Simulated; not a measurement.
Reactions of `[CH3][GaH][SeH]`.

Computed with an electronic-structure code on PBE0-D4/def2-TZVP structures; ΔE is electronic, products minus reactants. CBS: MP2 limit from def2 TZ/QZ plus the TZ coupled-cluster correction, frozen cores. This one scheme is used for every species, atoms too. For atomizations the MP2-based limit and the directly extrapolated one differ by several kJ/mol either way, and by 10 to 25 for some Ge, Se and Sn compounds, so smaller differences from it don't rank the levels. Functionals use def2-TZVPP. B3LYP here is the variant with VWN-RPA as its local correlation; programs differ in this. Open shells (•) are unrestricted, without spin–orbit coupling. Spin–orbit coupling would lower the free atoms: a little for C; clearly for Ga, Se. For Ga, Ge, Se outer-core shells are correlated without core-valence functions, so the limit isn't a true one: a few kJ/mol of doubt a bond, and 10 to 20 or more in all where bonds break to atoms. Scalar relativity is left out up to krypton. One conformer a species, not always the lowest.

```
                                                reaction  ωB97X-V (eV)  PBE0-D4 (eV)  HF/CBS(def2) (eV)  B3LYP-D4 (eV)
               `[CH3][GaH][SeH]` → C• + Ga• + 5 H• + Se•         25.28         25.11              18.63          25.04
`[CH3][GaH][SeH]` + `C#CN` → `NC#C[SeH]` + `[CH3][GaH2]`          1.58          1.58               1.68           1.59
     `[CH3][GaH][SeH]` + `CC` → `C[CH2][GaH][SeH]` + CH₄          0.04          0.03               0.14           0.02
    `[CH3][GaH][SeH]` + `C=N` → `C=[N][GaH][CH3]` + H₂Se          0.92          0.97               0.98           0.89
              `[CH3][GaH][SeH]` → `[CH3][Ga][SeH]`• + H•          3.65          3.44               2.74           3.51
`[CH3][GaH][SeH]` + GeH₄ → `[GeH3][SeH]` + `[CH3][GaH2]`          0.68          0.70               0.66           0.71
```

Question: Give the CCSD(T)/CBS values in the same order. (An estimate is asked.)

Answer: Computed: 25.36, 1.71, 0.01, 0.95, 3.70, 0.74 eV.

Largest T1 diagnostic: 0.015, for `C=[N][GaH][CH3]`.

Wall-clock times of runs on species here (3 to 11 atoms): PBE0-D4/def2-TZVPP single point (13 runs), 0.25 to 4.4 s each; B3LYP-D4/def2-TZVPP single point (13 runs), 0.4 to 6.5 s each; wB97X-V/def2-TZVPP single point (13 runs), 0.75 to 12 s each; PBE0-D4/def2-TZVP relaxation (13 runs), 0.85 to 73 s each; CCSD(T)/def2-TZVPP single point (13 runs), 0.55 s to 6.4 min each; PBE0-D4/def2-TZVP vibrational analysis (11 runs), 1.7 s to 2.2 min each. They ran on 2 to 4 threads of various AMD EPYC, Arm Neoverse and Intel Xeon processors (where recorded). Some hosts were shared, so the times are rough. The program was a development build.
